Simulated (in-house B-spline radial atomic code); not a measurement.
Whole-atom quantities along the 50-electron series, configuration 1s2 2s2 2p6 3s2 3p6 3d10 4s2 4p6 4d10 4f5/2(4). Breit and QED terms are first order and not part of the total energy; the density at the nucleus is averaged over the nuclear charge. Computed with an all-electron radial atomic-structure program (B-spline basis): Dirac-Hartree-Fock, jj configuration that fills j = l - 1/2 first, finite nuclei.

```csv
ion,Z,E/Z² (Eh),Σ<r²> (bohr²),n(0)/Z³ (bohr⁻³),Lamb diamagnetic shielding (ppm),repulsion over attraction,Breit energy (eV),self-energy (eV),vacuum polarisation (eV)
Ra38+,88,-3.1259,3.4605,5.7693,11923.4,0.09808,838.83,761.92,-168.87
Ac39+,89,-3.1416,3.342,6.0787,12139.7,0.096828,873.12,798.99,-179.96
Th40+,90,-3.1573,3.2294,6.3107,12358.8,0.095596,908.44,837.69,-191.51
Pa41+,91,-3.1732,3.1221,6.6795,12582.7,0.094368,944.95,878.17,-204.13
U42+,92,-3.189,3.02,6.9105,12808.9,0.093164,982.5,920.45,-217.12
Np43+,93,-3.205,2.9226,7.3456,13041.1,0.091958,1021.37,964.74,-231.5
```

With what power of Z does the column «Σ<r²> (bohr²)» change over this range?

A fit of the logarithm of its size against log Z from Z = 88 to 93 has slope -3.06. Unscreened non-relativistic hydrogenic orbitals would give -2.

Timing: 6 timed runs behind this needed 0.45 to 0.71 s of wall time each (median 0.57 s), on one thread (processor not recorded).
